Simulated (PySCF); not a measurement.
Members of one series of related molecules.

All values: PBE0/pcSseg-1 (PySCF) at GFN2-xTB geometries, gas phase, one conformer each.

Question: Rank by HOMO energy, lowest first.
A. `CC[C@@]1(/C=N/C)CO[SiH2]O1`
B. `O1[C@](/C=N/[H])(CO[SiH2]1)CC`
C. `CC[C@@]1(O[SiH3])CO[SiH2]O1`
D. `C=C(C)[C@@]1(CC)CO[SiH2]O1`
E. `CCC1(CO[SiH2]O1)CC`
F. `CC[C@]1(C(F)F)CO[SiH2]O1`

Answer: F (-8.20 eV), C (-7.96 eV), E (-7.84 eV), B (-7.53 eV), A (-7.28 eV), D (-7.16 eV).

Question: Rank by HOMO–LUMO gap, lowest first.
A. `C=C(C)[C@@]1(CC)CO[SiH2]O1`
B. `CC[C@@]1(O[SiH3])CO[SiH2]O1`
C. `CC[C@H]1CO[SiH2]O1`
D. `[H]/N=C/[C@]1(CC)CO[SiH2]O1`
E. `CC[C@]1(OC=O)CO[SiH2]O1`

Answer: D (7.06 eV), A (7.46 eV), E (8.04 eV), B (8.29 eV), C (8.56 eV).

All values together:

| SMILES | change | formula | μ (D) | HOMO (eV) | LUMO (eV) | lowest IAO charge (e) | highest IAO charge (e) | lowest Hirshfeld charge (e) | highest Hirshfeld charge (e) |
| --- | --- | --- | --- | --- | --- | --- | --- | --- | --- |
| CC[C@H]1CO[SiH2]O1 | parent | C4H10O2Si | 1.01 | -7.89 | 0.67 | -0.659 (O) | +1.222 (Si) | -0.248 (O) | +0.469 (Si) |
| CC[C@]1(OC=O)CO[SiH2]O1 | H on C replaced by OCHO | C5H10O4Si | 2.01 | -8.10 | -0.06 | -0.643 (O) | +1.212 (Si) | -0.241 (O) | +0.460 (Si) |
| CC[C@]1(C(F)F)CO[SiH2]O1 | H on C replaced by CHF2 | C5H10F2O2Si | 1.78 | -8.20 | 0.37 | -0.652 (O) | +1.217 (Si) | -0.241 (O) | +0.474 (Si) |
| CC[C@]1(C(Cl)Cl)CO[SiH2]O1 | H on C replaced by CHCl2 | C5H10Cl2O2Si | 1.85 | -8.14 | 0.11 | -0.651 (O) | +1.216 (Si) | -0.241 (O) | +0.467 (Si) |
| CC[C@@]1(CC#N)CO[SiH2]O1 | H on C replaced by CH2CN | C6H11NO2Si | 3.20 | -8.32 | 0.24 | -0.656 (O) | +1.215 (Si) | -0.241 (O) | +0.473 (Si) |
| [H]/N=C/[C@]1(CC)CO[SiH2]O1 | H on C replaced by CH=NH | C5H11NO2Si | 1.30 | -7.53 | -0.46 | -0.661 (O) | +1.218 (Si) | -0.246 (O) | +0.467 (Si) |
| CC[C@]1(S[SiH3])CO[SiH2]O1 | H on C replaced by SSiH3 | C4H12O2SSi2 | 1.66 | -6.92 | 0.25 | -0.645 (O) | +1.216 (Si) | -0.239 (O) | +0.473 (Si) |
| CC[C@@]1(O[SiH3])CO[SiH2]O1 | H on C replaced by OSiH3 | C4H12O3Si2 | 0.82 | -7.96 | 0.33 | -0.651 (O) | +1.215 (Si) | -0.243 (O) | +0.470 (Si) |
| CCC1(CC)CO[SiH2]O1 | H on C replaced by C2H5 | C6H14O2Si | 1.14 | -7.84 | 0.68 | -0.661 (O) | +1.212 (Si) | -0.246 (O) | +0.463 (Si) |
| C=C(C)[C@@]1(CC)CO[SiH2]O1 | H on C replaced by isopropenyl | C7H14O2Si | 0.69 | -7.16 | 0.31 | -0.659 (O) | +1.216 (Si) | -0.242 (O) | +0.467 (Si) |
| CC[C@@]1(/C=N/C)CO[SiH2]O1 | H on C replaced by CH=NMe | C6H13NO2Si | 1.23 | -7.28 | -0.31 | -0.661 (O) | +1.218 (Si) | -0.246 (O) | +0.465 (Si) |

Conformers: `[CH3:1][CH2:2][C@H:3]1[CH2:4][O:5][SiH2:6][O:7]1` with C1–C2–C3–C4 177°, C2–C3–C4–O5 134°, C3–C4–O5–Si6 -12°, C4–O5–Si6–O7 7°, O5–Si6–O7–C3 2°; `[CH3:1][CH2:2][C@:3]1([O:4][CH:5]=[O:6])[CH2:7][O:8][SiH2:9][O:10]1` with C1–C2–C3–O4 -62°, C2–C3–O4–C5 175°, C3–O4–C5–O6 5°; `[CH3:1][CH2:2][C@:3]1([CH:4]([F:5])[F:6])[CH2:7][O:8][SiH2:9][O:10]1` with C1–C2–C3–C4 -64°, C2–C3–C4–F5 -55°, C2–C3–C7–O8 -97°, C3–C7–O8–Si9 -19°, C7–O8–Si9–O10 8°, O8–Si9–O10–C3 7°; `[CH3:1][CH2:2][C@:3]1([CH:4]([Cl:5])[Cl:6])[CH2:7][O:8][SiH2:9][O:10]1` with C1–C2–C3–C4 -61°, C2–C3–C4–Cl5 -61°, C2–C3–C7–O8 -102°, C3–C7–O8–Si9 -15°, C7–O8–Si9–O10 8°, O8–Si9–O10–C3 3°; `[CH3:1][CH2:2][C@@:3]1([CH2:4][C:5]#[N:6])[CH2:7][O:8][SiH2:9][O:10]1` with C1–C2–C3–C4 63°, C2–C3–C4–C5 60°, C2–C3–C7–O8 95°, C3–C7–O8–Si9 18°, C7–O8–Si9–O10 -6°, O8–Si9–O10–C3 -9°; `[H]/[N:5]=[CH:4]/[C@:3]1([CH2:2][CH3:1])[CH2:6][O:7][SiH2:8][O:9]1` with C1–C2–C3–C4 59°, C2–C3–C4–N5 69°, C2–C3–C6–O7 140°, C3–C6–O7–Si8 -16°, C6–O7–Si8–O9 7°, O7–Si8–O9–C3 7°; `[CH3:1][CH2:2][C@:3]1([S:4][SiH3:5])[CH2:6][O:7][SiH2:8][O:9]1` with C1–C2–C3–S4 61°, C2–C3–S4–Si5 91°; `[CH3:1][CH2:2][C@@:3]1([O:4][SiH3:5])[CH2:6][O:7][SiH2:8][O:9]1` with C1–C2–C3–O4 -57°, C2–C3–O4–Si5 -96°, C2–C3–C6–O7 136°, C3–C6–O7–Si8 -11°, C6–O7–Si8–O9 2°, O7–Si8–O9–C3 10°; `[CH3:1][CH2:2][C:3]1([CH2:4][CH3:5])[CH2:6][O:7][SiH2:8][O:9]1` with C1–C2–C3–C4 -59°, C2–C3–C4–C5 -60°, C2–C3–C6–O7 140°, C3–C6–O7–Si8 -19°, C6–O7–Si8–O9 7°, O7–Si8–O9–C3 9°; `[CH2:1]=[C:2]([CH3:3])[C@@:4]1([CH2:5][CH3:6])[CH2:7][O:8][SiH2:9][O:10]1` with C1–C2–C4–C5 -76°, C2–C4–C5–C6 -177°, C2–C4–C7–O8 136°, C4–C7–O8–Si9 -16°, C7–O8–Si9–O10 9°, O8–Si9–O10–C4 1°; `[CH3:1][CH2:2][C@@:3]1(/[CH:4]=[N:5]/[CH3:6])[CH2:7][O:8][SiH2:9][O:10]1` with C1–C2–C3–C4 57°, C2–C3–C4–N5 72°, C2–C3–C7–O8 141°, C3–C7–O8–Si9 -17°, C7–O8–Si9–O10 6°, O8–Si9–O10–C3 8°.

Question: Give the shifts from the parent, `CC[C@H]1CO[SiH2]O1`.

Answer: 
```csv
SMILES,change in μ (D),change in HOMO (eV),change in LUMO (eV)
CC[C@]1(OC=O)CO[SiH2]O1,+1.00,-0.21,-0.73
CC[C@]1(C(F)F)CO[SiH2]O1,+0.77,-0.31,-0.30
CC[C@]1(C(Cl)Cl)CO[SiH2]O1,+0.84,-0.25,-0.56
CC[C@@]1(CC#N)CO[SiH2]O1,+2.19,-0.43,-0.43
[H]/N=C/[C@]1(CC)CO[SiH2]O1,+0.29,+0.36,-1.13
CC[C@]1(S[SiH3])CO[SiH2]O1,+0.65,+0.97,-0.42
CC[C@@]1(O[SiH3])CO[SiH2]O1,-0.19,-0.07,-0.34
CCC1(CC)CO[SiH2]O1,+0.13,+0.05,+0.01
C=C(C)[C@@]1(CC)CO[SiH2]O1,-0.32,+0.73,-0.36
CC[C@@]1(/C=N/C)CO[SiH2]O1,+0.22,+0.61,-0.98
```

Time and hardware: 11 timed runs behind this (PBE0/pcSseg-1 NMR shielding; inputs of 17 to 24 atoms) needed 64 s to 2.8 min of wall time each (median 2.3 min), on one thread of Intel Xeon at 2.5 GHz. The hosts were shared with other jobs.
